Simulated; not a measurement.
Calculated with an electronic-structure code (gas phase, PBE0-D4/def2-TZVP geometries, no zero-point term in ΔE). CCSD(T)/CBS is the MP2 limit (def2-TZVPP, def2-QZVPP) plus CCSD(T) − MP2 in def2-TZVPP, frozen cores. This one scheme is used for every species. DFT in def2-TZVPP. B3LYP here is the variant with VWN-RPA as its local correlation; programs differ in this. For Ga outer-core shells are correlated without core-valence functions, which leaves a few kJ/mol of doubt a bond. Scalar relativity is left out up to krypton. One conformer a species, not always the lowest.

`BB1C=C1` + `[SH][GaH][Cl]` → `B[S][GaH][Cl]` + `B1C=C1`  (cleavage of the B–B bond)

**Question.** Is it downhill or uphill in electronic energy at CCSD(T)/CBS, and by how much? (An estimate is asked.)

**Answer.** Computed: Downhill: ΔE = -79.0 kJ/mol.

**Question.** What do these levels give: LDA (SPW92), revPBE-D4, B3LYP-D4, ωB97X-V, PBE-QIDH, RPA@PBE/def2-TZVPP? (Estimate.)

**Answer.** The calculation gave: LDA (SPW92) -71.6, revPBE-D4 -72.2, B3LYP-D4 -73.9, ωB97X-V -74.8, PBE-QIDH -79.8, RPA@PBE/def2-TZVPP -79.9 kJ/mol.

Largest T1 diagnostic among the species: 0.013.

From PBE to PBE0 (25 % exact exchange), in def2-TZVPP and without D4, ΔE moves by −3.2 kJ/mol. At CCSD(T), def2-SVP lies −5.1 kJ/mol from the extrapolated value and def2-TZVPP −0.1 kJ/mol.

Wall-clock times of runs on species here (5 to 8 atoms): revPBE-D4/def2-TZVPP single point (4 runs), 0.7 to 3.3 s each on 2 threads; CCSD(T)/def2-QZVPP single point (2 runs), 6.5 s to 4.5 min each on 2 threads, plus one NVIDIA H100 GPU for one of the runs. They ran on Arm Neoverse V1 or Arm Neoverse V2 (where recorded). Some hosts and some GPUs were shared, so the times are rough. The program was a development build.
